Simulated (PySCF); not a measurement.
Compound: RuCp(CO)2(SiF3), C7H5F3O2RuSi (singlet state).
Structure used (PBE0-D3(BJ)/def2-SVP), in Å, numbered top down from 1:
```
atom  x, y, z in Å
Ru1    0.144    0.349   -0.397
C2    -0.884    0.465    1.593
C3     0.159    1.450    1.589
C4     1.397    0.778    1.447
C5     1.132   -0.630    1.362
C6    -0.276   -0.819    1.478
H7    -1.949    0.657    1.705
H8     0.019    2.526    1.678
H9     2.381    1.244    1.410
H10    1.875   -1.420    1.268
H11   -0.794   -1.777    1.485
C12    1.460    0.255   -1.713
O13    2.293    0.207   -2.497
C14   -0.865    1.514   -1.445
O15   -1.491    2.250   -2.060
Si16  -0.929   -1.376   -1.492
F17   -0.266   -2.829   -1.201
F18   -1.000   -1.279   -3.106
F19   -2.469   -1.571   -1.022
```

NICS is the negative of the GIAO shielding at a point without a nucleus: at the ring centre (0) and 1 Å above and below it (1); zz is the component along the ring normal. Level: GIAO B3LYP/pcSseg-1 (def2-TZVP on Ru) (PySCF, non-relativistic apart from core potentials, gas phase) on the PBE0-D3(BJ)/def2-SVP geometry, one conformer. Atoms past krypton carry core potentials. Spin–orbit coupling is left out although an atom past zinc is present.

Ring bond lengths (Å): C2–C3 1.435, C3–C4 1.416, C4–C5 1.435, C5–C6 1.425, C6–C2 1.425.

Problem. Give the NICS values of each ring in ppm.

Solution. 
```
          ring                   type  NICS(0)  NICS(1), two faces  NICS(1)zz, two faces  rms pucker (Å)  centre to ring atoms, mean (Å)
C2–C3–C4–C5–C6  5-membered carbocycle    -25.8       -12.4 / -57.8         -31.4 / -47.6            0.01                            1.21
```

Problem. What do they say, and how far can they be read as aromaticity?

Solution. 
- C2–C3–C4–C5–C6: mean NICS(1)zz -39.5 ppm, shielded. C2, C3, C4, C5, C6 have four or more neighbours, and the NICS criterion for π rings isn't applied. The two faces differ by 16.2 ppm, so no symmetry operation interchanges them. NICS(0) lies 9 ppm above the mean NICS(1).

Problem. What are the shieldings of the ring atoms and their hydrogens in the same run (means over atoms taken as equivalent)?

Solution. 
```
  atoms                     environment  σ isotropic (ppm)  principal values of the symmetric part, first atom (ppm)
C2 (×5)  carbon bonded to 2 C, Ru and H               88.3                                         47.5, 77.4, 161.0
H7 (×5)              hydrogen on carbon              26.29                                          21.7, 23.1, 35.8
```

Problem. How do the values depend on the level or the medium?

Solution. 
```json
{"level": "B3LYP/pcSseg-1 (def2-TZVP on Ru), gas", "NICS(0), C2–C3–C4–C5–C6": "-25.8", "mean NICS(1)zz, C2–C3–C4–C5–C6": "-39.5"}
{"level": "PBE0/pcSseg-1 (def2-TZVP on Ru), gas", "NICS(0), C2–C3–C4–C5–C6": "-26.3", "mean NICS(1)zz, C2–C3–C4–C5–C6": "-41.0"}
```

The geometry is the same throughout.

Wall time of the runs with 19 atoms in the input: B3LYP/pcSseg-1 Ru:def2-TZVP NMR shielding, 33 s; PBE0/pcSseg-1 Ru:def2-TZVP NMR shielding, 45 s. They ran on 2 threads of AMD EPYC 9R45. This isn't a like-for-like benchmark. The hosts were shared with other jobs.
